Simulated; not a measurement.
`C=N[SiH2]NC`. Charge 0, multiplicity 1. The geometry is a stationary point of PBE0-D4/def2-TZVP. It is one conformer, not always the lowest.

```xyz
13

C     1.277   -0.524   -2.051
N     1.481   -0.116   -0.879
Si    0.415    1.019   -0.078
N    -0.293    0.405    1.346
C    -1.299   -0.636    1.352
H     1.959   -1.243   -2.521
H     0.427   -0.202   -2.677
H    -0.688    1.379   -1.021
H     1.246    2.189    0.296
H     0.240    0.457    2.200
H    -1.911   -0.554    0.450
H    -0.880   -1.649    1.376
H    -1.973   -0.525    2.207
```

Question: What is the dipole moment at ωB97M-V/def2-TZVPP? (Estimate.)

Answer: Computed: 1.21 D, with components (-0.86, -0.84, -0.17) D in this frame, pointing from negative to positive charge.

Question: And with PBE, r2SCAN, B3LYP? (Best estimate.)

Answer: Computed: PBE 1.16 D, r2SCAN 1.19 D, B3LYP 1.18 D.

Question: Give the Mulliken charges with ωB97M-V, B3LYP, PBE in def2-TZVPP. (An estimate is asked.)

Answer: Computed: 
| atom | ωB97M-V | B3LYP | PBE |
| --- | --- | --- | --- |
| C1 | -0.08 | -0.09 | -0.08 |
| N2 | -0.29 | -0.26 | -0.21 |
| Si3 | 0.37 | 0.45 | 0.35 |
| N4 | -0.30 | -0.30 | -0.26 |
| C5 | -0.24 | -0.18 | -0.19 |
| H6 | 0.11 | 0.10 | 0.09 |
| H7 | 0.09 | 0.08 | 0.06 |
| H8 | -0.06 | -0.11 | -0.10 |
| H9 | -0.04 | -0.09 | -0.07 |
| H10 | 0.10 | 0.12 | 0.13 |
| H11 | 0.10 | 0.09 | 0.08 |
| H12 | 0.12 | 0.10 | 0.10 |
| H13 | 0.12 | 0.10 | 0.09 |

B3LYP here is the variant with VWN-RPA as its local correlation; programs differ in this.

Wall times of runs on this molecule (13 atoms): PBE0-D4/def2-TZVPP single point, 2.6 s; wB97M-V/def2-TZVPP single point, 11 s; PBE0-D4/def2-TZVP relaxation, 37 s. They ran on 4 threads of Arm Neoverse V2. The hosts were shared, so the times are rough. The program was a development build.
